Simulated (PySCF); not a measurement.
CH6Cl2OSi2, SMILES [Si](Cl)([SiH2]O)(Cl)C. Atoms are numbered in the order given.

```xyz
12

C      1.7382    -1.1756    -0.8308
Si     0.5017     0.0085    -0.1045
Cl     1.3357     1.9058    -0.0515
Cl     0.1214    -0.6047     1.8608
Si    -1.6472     0.0372    -1.0287
O     -2.3617    -1.3926    -0.5396
H      1.3123    -2.1903    -0.8578
H      2.6551    -1.1918    -0.2224
H      1.9997    -0.8729    -1.8563
H     -2.3594     1.2552    -0.5321
H     -1.6397     0.0340    -2.5175
H     -2.2378    -1.5981     0.3943
```

The structure is a stationary point at PBE0-D3(BJ)/def2-SVP. This is a generated structure with no PubChem entry under its InChIKey; it may be hypothetical. The values are those of a single conformer.

Computed with PySCF with PBE/def2-TZVP.

Atomic charges (e):

```tsv
atom	Mulliken	IAO	meta-Löwdin
C1	-0.43	-0.74	-0.60
Si2	0.39	0.78	?
Cl3	-0.21	-0.30	-0.28
Cl4	-0.24	-0.32	-0.30
Si5	0.26	0.69	0.59
O6	-0.47	-0.77	-0.72
H7	0.15	0.17	?
H8	0.15	0.18	?
H9	0.14	0.17	?
H10	-0.03	-0.12	?
H11	-0.02	-0.11	?
H12	0.31	0.37	?
```

Q: Some entries are withheld; supply them. (Estimate from the structure and the level; the computed values follow.)

A: 
- Si2, meta-Löwdin: 0.69
- H7, meta-Löwdin: 0.15
- H8, meta-Löwdin: 0.15
- H9, meta-Löwdin: 0.15
- H10, meta-Löwdin: -0.09
- H11, meta-Löwdin: -0.08
- H12, meta-Löwdin: 0.35

Q: Give the Mayer and Wiberg (Löwdin basis) orders of the bonds. (An estimate is asked for; the answer gives what the named calculation found.)

A: 
```
bond     Mayer  Wiberg
-------  -----  ------
C1–Si2    0.99    1.26
Si2–Cl3   1.17    1.81
Si2–Cl4   1.11    1.73
Si2–Si5   0.90    1.03
Si5–O6    1.20    1.70
C1–H7     0.93    0.89
C1–H8     0.93    0.89
C1–H9     0.93    0.89
Si5–H10   0.90    0.93
Si5–H11   0.92    0.93
O6–H12    0.87    1.01
```
